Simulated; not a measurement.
Values are calculated unless marked as measured or tabulated.
Fm II, 99 electrons, occupied as [Rn] 5f12 7s1. Level of theory: scalar-relativistic Kohn-Sham, PBE, spin-polarised, spherical densities, finite nucleus; open shells are filled with parallel spins first (spin-orbit coupling, left out, can overturn this in heavy ions); Fermi nuclear charge, rms radius 5.89 fm (estimated from 0.836 A^(1/3) + 0.57 fm) (a radial shooting solver on a logarithmic mesh with Libxc functionals).

Normalised radial functions P(r) = r R(r), r in bohr:

r,6s down,6p down,7s down
0.001785,0.1194,0.0074,0.0380
0.002458,0.1350,0.0121,0.0430
0.003358,0.1458,0.0195,0.0465
0.004625,0.1475,0.0312,0.0470
0.006369,0.1326,0.0489,0.0422
0.008771,0.0930,0.0744,0.0296
0.01198,0.0250,0.1067,0.0080
0.0165,-0.0710,0.1434,-0.0226
0.02273,-0.1694,0.1706,-0.0540
0.0313,-0.2176,0.1629,-0.0693
0.04275,-0.1522,0.0924,-0.0484
0.05888,0.0491,-0.0521,0.0158
0.08108,0.2678,-0.2038,0.0854
0.1117,0.2514,-0.2124,0.0797
0.1525,-0.0952,0.0124,-0.0311
0.2101,-0.4148,0.2965,-0.1319
0.2893,-0.1411,0.2252,-0.0415
0.3984,0.4842,-0.2409,0.1564
0.5443,0.4708,-0.4765,0.1367
0.7496,-0.3743,-0.0316,-0.1439
1.032,-1.0414,0.6636,-0.2944
1.422,-0.9228,0.9288,-0.0662
1.942,-0.4534,0.7027,0.3361
2.674,-0.1228,0.3309,0.6026
3.683,-0.0170,0.0959,0.5680
5.072,-0.0010,0.0148,0.3219
6.929,0.0000,0.0011,0.1111
9.542,0.0000,0.0000,0.0202

6s down: eigenvalue -66.040 eV, 5 radial nodes at r = 0.0131, 0.0551, 0.142, 0.311, 0.662 bohr, <r> = 1.25 bohr, 90 % of the charge inside 1.79 bohr. 6p down: eigenvalue -31.271 eV, 4 radial nodes at r = 0.0532, 0.151, 0.342, 0.760 bohr, <r> = 1.61 bohr, 90 % of the charge inside 2.34 bohr. 7s down (empty): eigenvalue -8.977 eV, 6 radial nodes at r = 0.0131, 0.0551, 0.142, 0.309, 0.646, 1.50 bohr, <r> = 3.45 bohr, 90 % of the charge inside 5.00 bohr.

Run time: the run behind this took 0.35 s of wall time on one thread (processor not recorded).
